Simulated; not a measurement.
A geometry optimisation was started from the structure below. CH9NSi2 (intended: SMILES C[SiH2][SiH2]N), H13 moved onto C1.

```xyz
13

C      1.2115     1.0555    -0.2172
Si     0.6728    -0.6984     0.1235
Si    -1.5459    -0.7533     0.3659
N     -2.3217    -0.1508    -1.1289
H      2.3143     1.0873    -0.3320
H      0.9082     1.7060     0.6287
H      0.7316     1.4147    -1.1507
H      1.0637    -1.5584    -1.0030
H      1.3128    -1.1778     1.3572
H     -1.9331     0.1007     1.4986
H     -1.9767    -2.1359     0.6202
H     -2.0362     0.8483    -1.2345
H      1.5986     0.2622     0.4722
```
Charge 0, spin multiplicity 1.

**Question.** Describe the outcome of relaxing it with PBE0/def2-TZVP, restricted.

**Answer.** After 35 energy evaluations the energy has fallen by 697.3 kJ/mol and it is the intended molecule with like atoms exchanged. Against the start: No longer counted as bonds: C1–H7 (1.11 → 3.62 Å), Si2–H13 (1.38 → 2.49 Å). Newly counted as bonds: N4–H7 (3.43 → 1.01 Å). The end point (C1): minimum.

Final geometry:
```xyz
13

C      1.8680     0.7655     0.1710
Si     0.8940    -0.8388     0.3071
Si    -1.4243    -0.4832     0.2962
N     -1.8692     0.4129    -1.1142
H      1.6518     1.2760    -0.7704
H      1.6232     1.4434     0.9917
H     -1.3917     1.2750    -1.3236
H      1.2690    -1.7459    -0.8150
H      1.2497    -1.5322     1.5797
H     -1.8116     0.1546     1.5970
H     -2.1565    -1.7787     0.2379
H     -2.8439     0.4850    -1.3616
H      2.9415     0.5664     0.2044
```

Bonds are judged by distance (1.2 times the sum of covalent radii, 1.32 for bridging hydrogen, 1.5 where pieces are held stiffly; atoms across a flat four-ring of two O, N, S or halogen bridges, and doubly bridged s-block atoms, are not joined).

The first relaxation and Hessian took roughly 11 core-minutes.
